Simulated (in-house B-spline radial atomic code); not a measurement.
Ionisation energies with and without relativity, with size and susceptibility from the Dirac run. Dirac energy differences include first-order Breit, QED and recoil terms. NIST's values go from ground level to ground level; the uncertainty of those that are theory runs from under 0.1 % in few-electron ions to several per cent in heavy many-electron ones. Computed with a radial B-spline atomic code at the basis-set limit: non-relativistic Hartree-Fock and Dirac-Hartree-Fock, averages of the configuration (point nuclei without relativity, finite nuclei with it).

For ions that NIST doesn't list, the configuration is carried over from the isoelectronic series.

```
 ion      configuration  configuration after  ionisation non-relativistic (eV)  ionisation Dirac Breit and QED (eV)  tabulated value (eV)  radius at density 0.001 (bohr)  diamagnetic susceptibility (10⁻⁶ cm³/mol)
Mg4+       [He] 2s2 2p4         [He] 2s2 2p3                            144.44                               144.43                141.33                           1.875                                    -2.2546
Ge4+          [Ar] 3d10             [Ar] 3d9                             89.00                                88.38                  90.5                           2.301                                    -8.2947
Cd4+           [Kr] 4d8             [Kr] 4d7                             70.60                                69.77                  67.9                           2.829                                    -18.061
Db4+      [Rn] 5f14 6d1            [Rn] 5f14                             44.95                                42.75                    43                           3.271                                    -35.109
Cn4+  [Rn] 5f14 6d6 7s2    [Rn] 5f14 6d5 7s2                                 -                                61.15                     -                           3.539                                    -41.933
```

Timing: 19 timed runs behind this needed 0.02 to 2.1 s of wall time each (median 0.67 s), on one thread (processor not recorded).
